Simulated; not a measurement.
Someone proposes this structure and relaxes it. Hf(OH)4 (intended: SMILES [OH][Hf]([OH])([OH])[OH]), every atom displaced at random, sigma 0.40 A.

```xyz
9

Hf    -0.6391    -0.1207     0.1956
O      1.9074    -0.5766    -1.0826
H      1.9168     1.0502    -0.8614
O      0.2487     0.4816     1.3183
H      0.9655     0.2145     1.9907
O     -0.2574     1.2783    -0.2775
H     -0.8771     1.3227    -1.4417
O     -1.3219    -1.3425    -0.3060
H     -1.9429    -2.3074     0.4648
```
Charge 0, spin multiplicity 1.

Calculation: PBE/def2-TZVP with def2 ECPs, restricted.

After 18 energy evaluations the energy has fallen by 637.4 kcal/mol and it returns to the intended Hf(OH)4, with four Hf–O and four O–H bonds. Against the start: No longer counted as bonds: Hf1–H5 (2.43 → 2.80 Å), Hf1–H7 (2.20 → 2.80 Å). Newly counted as bonds: O2–H3 (1.64 → 0.96 Å), O6–H7 (1.32 → 0.96 Å), O8–H9 (1.38 → 0.96 Å). The end point (S4): minimum.

Final geometry:
```xyz
9

Hf     0.0002     0.0000    -0.0002
O      1.7409    -0.4088    -0.7927
H      2.3557    -0.1885    -1.5007
O      0.2100     0.3234     1.9172
H      0.8451     0.4477     2.6306
O     -0.7463     1.5998    -0.8416
H     -1.5208     1.9745    -1.2748
O     -1.2039    -1.5149    -0.2836
H     -1.6808    -2.2331     0.1461
```

Spin–orbit coupling is left out, which matters for heavy atoms. Bonds are judged by distance (1.2 times the sum of covalent radii, 1.32 for bridging hydrogen, 1.5 where pieces are held stiffly; atoms across a flat four-ring of two O, N, S or halogen bridges, and doubly bridged s-block atoms, are not joined).
